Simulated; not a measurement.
Reactions of C₂H₇Cl₂NSi₂ (`C=C[SiH](Cl)N[SiH2]Cl`).

Gas-phase electronic energies from the program, PBE0-D4/def2-TZVP geometries. CCSD(T)/CBS is the MP2 limit (def2-TZVPP, def2-QZVPP) plus CCSD(T) − MP2 in def2-TZVPP, frozen cores. This one scheme is used for every species. DFT in def2-TZVPP. For Ge outer-core shells are correlated without core-valence functions, which leaves a few kJ/mol of doubt a bond. Scalar relativity is left out up to krypton. Each species was taken in one conformer, which may not be the lowest.

| reaction | B2PLYP (kJ/mol) | CCSD(T)/CBS(def2) (kJ/mol) |
| --- | --- | --- |
| `C=C[SiH](Cl)N[SiH2]Cl` + `CO[SiH2]S[SiH2]Cl` → `C=C[SiH](Cl)S[SiH2]Cl` + `CO[SiH2]N[SiH2]Cl` | -6 | -8 |
| `C=C[SiH](Cl)N[SiH2]Cl` + `BN` → `BN[SiH2]Cl` + `C=C[SiH](N)Cl` | 14 | 16 |
| `C=C[SiH](Cl)N[SiH2]Cl` + GeH₄ → `C=C[SiH2]Cl` + `Cl[SiH2][NH][GeH3]` | 59 | 62 |
| `C=C[SiH](Cl)N[SiH2]Cl` + `O[SiH2]O` → `O[SiH2]O[SiH2]Cl` + `C=C[SiH](N)Cl` | -57 | -54 |
| `C=C[SiH](Cl)N[SiH2]Cl` + `NC[SiH3]` → `[SiH3]CN[SiH2]Cl` + `C=C[SiH](N)Cl` | -3 | 0 |
| `C=C[SiH](Cl)N[SiH2]Cl` + `BO` → `C=C[SiH](O)Cl` + `BN[SiH2]Cl` | -29 | -24 |
| `C=C[SiH](Cl)N[SiH2]Cl` + `C[SiH](Cl)C#C[Si](F)(F)Cl` → `C=C[Si@H](Cl)C#C[Si@H](C)Cl` + `F[Si](F)(Cl)N[SiH2]Cl` | -10 | -9 |
| `C=C[SiH](Cl)N[SiH2]Cl` + `[SH][GeH3]` → `Cl[SiH2][S][GeH3]` + `C=C[SiH](N)Cl` | 3 | 0 |
| `C=C[SiH](Cl)N[SiH2]Cl` + `F[SiH2]P` → `C=C[SiH](F)N[SiH2]Cl` + `P[SiH2]Cl` | -13 | -13 |
| `C=C[SiH](Cl)N[SiH2]Cl` + `CNC(C)C` → `CC(C)N(C)[SiH2]Cl` + `C=C[SiH](N)Cl` | 1 | 0 |

Largest T1 diagnostic: 0.014, for `BO`.

Wall-clock times of runs on species here (5 to 19 atoms): PBE0-D4/def2-TZVPP single point (26 runs), 0.65 to 10 s each on 2 to 4 threads, plus one NVIDIA H100 GPU for 9 of the runs; PBE0-D4/def2-TZVP vibrational analysis (18 runs), 9 s to 3.5 min each on 2 to 4 threads, plus one NVIDIA H100 GPU for 2 of the runs. They ran on various AMD EPYC and Arm Neoverse processors (where recorded). Some hosts and some GPUs were shared with other jobs. The program was a development build.
